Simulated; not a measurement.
Species: Rh14+. Configuration: [Ar] 3d(3/2: 3, 5/2: 6) 4s2 4p(1/2: 2, 3/2: 0) (not the ground configuration). Calculated with a radial shooting solver on a logarithmic mesh with Libxc functionals: Dirac Kohn-Sham, BLYP, spin-unpolarised, spherical densities, finite nucleus; Fermi nuclear charge, rms radius 4.4945 fm.

X-ray form factor f0, the Fourier transform of the density (f0(0) = 31):

| sin(theta)/lambda (1/angstrom) | f0 (electrons) |
|---|---|
| 0.05 | 30.885 |
| 0.1 | 30.544 |
| 0.15 | 29.996 |
| 0.2 | 29.265 |
| 0.25 | 28.385 |
| 0.3 | 27.392 |
| 0.4 | 25.209 |
| 0.5 | 22.966 |
| 0.6 | 20.830 |
| 0.8 | 17.116 |
| 1 | 14.092 |
| 1.25 | 11.067 |
| 1.5 | 8.820 |
| 2 | 6.303 |

Time and hardware: the run behind this needed 0.12 s of wall time on one thread (processor not recorded).
